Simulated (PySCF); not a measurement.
# Ac(87+) (actinium, charge +87): Hartree-Fock from Schrödinger to Dirac-Coulomb-Breit

Occupied: 1s1/2. Hartree-Fock calculated with PySCF 2.14 in an uncontracted even-tempered set (18 s from 28 bohr⁻², ratio 2.3; 16 p from 34 bohr⁻², ratio 2.3), Gaussian nucleus throughout. NR is non-relativistic, sf-X2C the spin-free one-electron X2C Hamiltonian, X2C adds the bare one-electron spin-orbit term, X2C-SNSO screens it by Boettger's factors, DC is four-component Dirac-Coulomb, and the Gaunt and Breit terms are added at first order (total energies over the DC spinors, levels after relaxing the spinors in that mean field). QED terms are absent. Levels marked empty are virtual spinors of this ion.

```csv
Hamiltonian,E (hartree),E − E(DC) (hartree),CPU seconds
NR,-7864.5463,1056.9684,0.39
sf-X2C,-8915.6858,5.8289,0.24
X2C,-8915.6858,5.8289,0.24
X2C-SNSO,-8915.6858,5.8289,0.24
DC,-8921.5147,0.0000,3.8
DC+Gaunt,-8910.6998,10.8149,6
DC+Breit,-8910.6998,10.8149,57
```

```csv
level (eV),NR,sf-X2C,X2C,X2C-SNSO,DC,DC+Gaunt,DC+Breit
1s1/2,-106248.9,-120311.6,-120311.6,-120311.6,-120469.1,-120176.7,-120176.7
2s1/2 (empty),-25984.2,-30344.6,-30344.6,-30344.6,-30364.7,-30330.1,-30334.4
2p1/2 (empty),-25817.6,-27431.7,-30136.7,-30097.2,-30092.7,-30020.8,-30030.0
2p3/2 (empty),-25817.6,-27431.7,-26472.4,-26482.2,-26493.1,-26461.3,-26470.6
3s1/2 (empty),-11506.9,-13009.3,-13009.3,-13009.3,-13015.1,-13005.5,-13006.8
```

```tsv
interval (eV)	X2C	X2C-SNSO	DC	DC+Gaunt	DC+Breit
2p3/2 − 2p1/2	3664	3615	3600	3559	3559
```

Weight of the small component: 1s1/2 0.119, 2s1/2 0.0298, 2p1/2 0.0297, 2p3/2 0.0261, 3s1/2 0.0128.

Koopmans' value for the highest occupied level at DC+Breit: 120176.7 eV, against an ionisation energy of 119945.7 ± 0.6 eV (theoretical estimate listed by NIST; NIST Atomic Spectra Database, ionization energies); the former lacks relaxation, correlation, QED and recoil.

The whole ladder took 69 s of wall time on 1 thread of Neoverse-V2 (shared host), launched as `OMP_NUM_THREADS=1 python relrun2.py TASK.json OUT` (a driver that calls PySCF for each Hamiltonian).
